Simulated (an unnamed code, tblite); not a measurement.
Two members of one family (Naphthalocyanine complexes), computed with the unnamed code in the gas phase; def2 core potentials for Mo, no spin–orbit coupling. The two geometries come from different levels. HOMO and LUMO are taken over both spins. Binding counts from free atoms in the multiplicity of their measured ground term, without zero-point energy. Singlets are spin-restricted. Names give formal oxidation states. A dash marks a value that wasn't run or was left out as unsound. The structures are stationary points that may keep the symmetry of their start. Remarks come from the PBE and PBE0 runs and from stability tests at other levels; not every state was tested. HOMO above LUMO (over both spins in singlets and doublets, within one spin in higher multiplets; at PBE or PBE0), or a gap under 0.15 eV within one spin, warns that the state may not be the lowest or that an electron is smeared out.

First: FeCl naphthalocyanine (sextet, charge 0, PBE-D4/def2-SVP geometry).

Cartesian coordinates in Å:
```
C 3.436 5.732 -6.106
C 4.582 5.765 -5.265
C 4.644 4.962 -4.136
C 3.567 4.093 -3.790
C 3.619 3.270 -2.627
C 2.538 2.451 -2.345
C 1.386 2.419 -3.189
C 1.301 3.204 -4.327
C 2.395 4.059 -4.649
C 2.371 4.898 -5.803
C 0.460 1.466 -2.582
N -0.736 1.184 -3.087
C -1.634 0.411 -2.485
N -1.536 -0.181 -1.241
C -2.711 -0.853 -0.969
N -3.028 -1.509 0.142
C -2.208 -1.667 1.173
N -0.882 -1.291 1.253
C -0.395 -1.617 2.502
N 0.830 -1.404 2.969
C 1.770 -0.732 2.314
N 1.652 -0.095 1.094
C 2.846 0.531 0.797
N 3.123 1.288 -0.260
C 2.271 1.515 -1.254
N 1.026 0.951 -1.435
C 3.803 0.280 1.874
C 5.113 0.686 2.070
C 5.782 0.282 3.262
C 7.133 0.663 3.525
C 7.775 0.268 4.689
C 7.093 -0.529 5.649
C 5.781 -0.920 5.428
C 5.085 -0.533 4.243
C 3.736 -0.928 4.010
C 3.119 -0.523 2.838
C -1.458 -2.246 3.284
C -1.495 -2.746 4.575
C -2.716 -3.303 5.056
C -2.823 -3.831 6.377
C -4.015 -4.366 6.840
C -5.161 -4.398 5.999
C -5.095 -3.895 4.709
C -3.887 -3.336 4.196
C -3.812 -2.810 2.874
C -2.611 -2.278 2.438
C -3.624 -0.704 -2.102
C -4.912 -1.161 -2.325
C -5.555 -0.818 -3.551
C -6.881 -1.257 -3.846
C -7.499 -0.918 -5.039
C -6.817 -0.120 -5.999
C -5.528 0.325 -5.748
C -4.858 -0.002 -4.532
C -3.535 0.455 -4.264
C -2.939 0.099 -3.065
H 3.398 6.372 -7.000
H 5.423 6.430 -5.514
H 5.531 4.985 -3.484
H 4.500 3.286 -1.967
H 0.407 3.172 -4.968
H 1.482 4.872 -6.452
H 5.627 1.308 1.322
H 7.658 1.281 2.781
H 8.816 0.573 4.874
H 7.612 -0.837 6.569
H 5.251 -1.538 6.169
H 3.195 -1.542 4.746
H -0.601 -2.716 5.215
H -1.933 -3.805 7.027
H -4.078 -4.769 7.863
H -6.102 -4.825 6.377
H -5.981 -3.919 4.055
H -4.691 -2.827 2.211
H -5.431 -1.773 -1.572
H -7.406 -1.876 -3.101
H -8.523 -1.266 -5.249
H -7.318 0.144 -6.944
H -4.998 0.943 -6.489
H -2.998 1.079 -4.994
Fe 0.258 -0.614 -0.329
Cl 1.020 -2.426 -1.306
```

| level | HOMO (eV) | LUMO (eV) | gap (eV) | binding per atom (eV) |
| --- | --- | --- | --- | --- |
| PBE-D4/def2-SVP | -4.60 | -4.41 | 0.19 | 6.00 |
| PBE-D4/def2-TZVP | -4.63 | -4.45 | 0.18 | – |
| r2SCAN-D4/def2-TZVP | -4.66 | -4.34 | 0.32 | – |
| PBE0-D4/def2-SVP | -5.03 | -3.40 | 1.63 | 5.82 |
| PBE0-D4/def2-TZVP | -5.00 | -3.40 | 1.60 | 5.71 |

Metal–donor distances: 4 × N 2.06 Å, 1 × Cl 2.20 Å. The relaxed doublet lies at -0.31 eV (PBE-D4/def2-TZVP) from the sextet. The relaxed quartet lies at -0.55 eV (PBE-D4/def2-TZVP) to -0.03 eV (PBE0-D4/def2-TZVP) from the sextet, nearly a tie at some levels. Remarks: quartet lower at PBE, spin states tie at PBE0, quartet lowest at PBE0, gap within one spin near zero at PBE or PBE0 (doublet), spin-contaminated (⟨S²⟩ up to 1.33) (doublet).

Second: MoO naphthalocyanine (singlet, charge 0, r2SCAN-D4/def2-SVP geometry).

Cartesian coordinates in Å:
```
C -6.252 5.983 -2.571
C -6.323 5.225 -3.767
C -5.577 4.073 -3.908
C -4.725 3.618 -2.862
C -3.953 2.435 -2.999
C -3.151 2.044 -1.945
C -3.084 2.803 -0.739
C -3.813 3.964 -0.578
C -4.654 4.391 -1.638
C -5.438 5.573 -1.534
C -2.129 2.124 0.125
N -1.704 2.633 1.268
C -0.742 2.116 2.015
N -0.093 0.913 1.824
C 0.899 0.766 2.773
N 1.764 -0.230 2.877
C 1.898 -1.208 1.998
N 1.184 -1.407 0.825
C 1.764 -2.440 0.113
N 1.371 -2.926 -1.047
C 0.384 -2.402 -1.761
N -0.387 -1.293 -1.465
C -1.251 -1.051 -2.519
N -2.104 -0.047 -2.664
C -2.270 0.902 -1.765
N -1.694 0.970 -0.510
C -1.061 -2.078 -3.528
C -1.662 -2.291 -4.754
C -1.237 -3.396 -5.534
C -1.822 -3.681 -6.800
C -1.402 -4.758 -7.553
C -0.374 -5.609 -7.075
C 0.219 -5.367 -5.853
C -0.184 -4.266 -5.046
C 0.420 -4.011 -3.789
C -0.027 -2.933 -3.048
C 2.886 -2.967 0.873
C 3.777 -3.990 0.614
C 4.774 -4.281 1.581
C 5.718 -5.328 1.381
C 6.685 -5.605 2.326
C 6.757 -4.845 3.521
C 5.859 -3.822 3.751
C 4.847 -3.505 2.803
C 3.920 -2.455 3.033
C 2.954 -2.205 2.077
C 0.878 1.923 3.650
C 1.636 2.261 4.755
C 1.361 3.484 5.418
C 2.105 3.892 6.563
C 1.832 5.084 7.202
C 0.800 5.933 6.727
C 0.057 5.573 5.620
C 0.306 4.351 4.933
C -0.451 3.978 3.793
C -0.161 2.778 3.170
H -6.850 6.894 -2.471
H -6.972 5.561 -4.582
H -5.629 3.487 -4.830
H -3.995 1.846 -3.920
H -3.748 4.542 0.349
H -5.382 6.156 -0.608
H -2.450 -1.624 -5.116
H -2.616 -3.024 -7.167
H -1.865 -4.962 -8.523
H -0.050 -6.461 -7.681
H 1.014 -6.021 -5.482
H 1.220 -4.656 -3.413
H 3.716 -4.566 -0.314
H 5.660 -5.914 0.458
H 7.403 -6.414 2.155
H 7.528 -5.075 4.262
H 5.913 -3.234 4.673
H 3.968 -1.861 3.950
H 2.431 1.601 5.113
H 2.900 3.235 6.928
H 2.414 5.380 8.081
H 0.593 6.876 7.243
H -0.740 6.227 5.251
H -1.248 4.625 3.418
Mo -0.708 -0.571 0.503
O -1.836 -1.443 1.368
```

Task: Estimate the same table for the second.

Result: 
```csv
level,HOMO (eV),LUMO (eV),gap (eV),binding per atom (eV)
PBE-D4/def2-SVP,-3.86,-3.52,0.34,6.06
PBE-D4/def2-TZVP,-3.90,-3.56,0.34,5.95
r2SCAN-D4/def2-TZVP,-3.96,-3.52,0.44,5.69
PBE0-D4/def2-SVP,-4.98,-3.09,1.89,5.88
PBE0-D4/def2-TZVP,-4.97,-3.08,1.88,5.77
```

Metal–donor distances: 4 × N 2.08 to 2.12 Å, 1 × O 1.67 Å. The relaxed triplet lies at 0.15 eV (r2SCAN-D4/def2-TZVP) to 0.40 eV (PBE0-D4/def2-TZVP) from the singlet. Remarks: restricted SCF unstable in HF, gap within one spin near zero at PBE or PBE0 (triplet).

Run times, for example: PBE-D4/def2-SVP single point in the unnamed code (2 runs), 12 to 16 s each on one NVIDIA H100 GPU, with 11 threads; PBE0-D4/def2-SVP single point in the unnamed code (2 runs), 15 to 25 s each on one NVIDIA H100 GPU, with 11 threads; PBE-D4/def2-TZVP single point in the unnamed code (7 runs), 24 to 42 s each on one NVIDIA H100 GPU, with 11 threads; PBE0-D4/def2-TZVP single point in the unnamed code (7 runs), 33 to 81 s each on one NVIDIA H100 GPU, with 11 threads; r2SCAN-D4/def2-SVP relaxation in the unnamed code, 62 s on one NVIDIA H100 GPU, with 11 threads; PBE-D4/def2-SVP relaxation in the unnamed code, 99 s on one NVIDIA H100 GPU, with 11 threads. This isn't a like-for-like benchmark. The hosts were shared, and the unnamed code was a development build.
